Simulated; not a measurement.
Results of a calculation; reference values are marked as such.
Pu I, configuration [Rn] 5f5 6d2 7s1 (not the ground configuration). Code: a radial shooting solver on a logarithmic mesh with Libxc functionals. Model: scalar-relativistic Kohn-Sham, SCAN, spin-polarised, spherical densities, finite nucleus; open shells are filled with parallel spins first (spin-orbit coupling, left out, can overturn this in heavy ions); meta-GGA in the generalised Kohn-Sham scheme; Fermi nuclear charge, rms radius 5.8948 fm.

Normalised radial functions P(r) = r R(r), r in bohr:

r           6s up  6s down  6p down
0.002233   0.1099   0.1089   0.0083
0.003609   0.1297   0.1285   0.0174
0.005833   0.1318   0.1306   0.0356
0.009427   0.0931   0.0923   0.0684
0.01523   -0.0079  -0.0078   0.1176
0.02442   -0.1455  -0.1442   0.1614
0.03947   -0.1914  -0.1897   0.1323
0.06379    0.0297   0.0295  -0.0481
0.1031     0.2815   0.2790  -0.2264
0.1666    -0.0739  -0.0733   0.0144
0.2692    -0.3531  -0.3498   0.3151
0.4316     0.4159   0.4122  -0.2102
0.6975     0.1785   0.1768  -0.3546
1.127     -0.9537  -0.9430   0.6059
1.822     -0.6897  -0.7013   0.8307
2.944     -0.1307  -0.1317   0.3023
4.72      -0.0064  -0.0053   0.0352
7.628     0.0000  0.0000   0.0008
12.33     0.0000  0.0000   0.0000

6s up: eigenvalue -51.405 eV, 5 radial nodes at r = 0.0148, 0.0611, 0.157, 0.346, 0.747 bohr, <r> = 1.41 bohr, 90 % of the charge inside 2.01 bohr. 6s down: eigenvalue -49.716 eV, 5 radial nodes at r = 0.0148, 0.0611, 0.157, 0.345, 0.747 bohr, <r> = 1.42 bohr, 90 % of the charge inside 2.03 bohr. 6p down: eigenvalue -22.452 eV, 4 radial nodes at r = 0.0578, 0.164, 0.377, 0.851 bohr, <r> = 1.75 bohr, 90 % of the charge inside 2.53 bohr.

Empty levels of this run are not shown, since the potential may be unsettled where no density lies.

The run behind this took 0.41 s of wall time on one thread (processor not recorded).
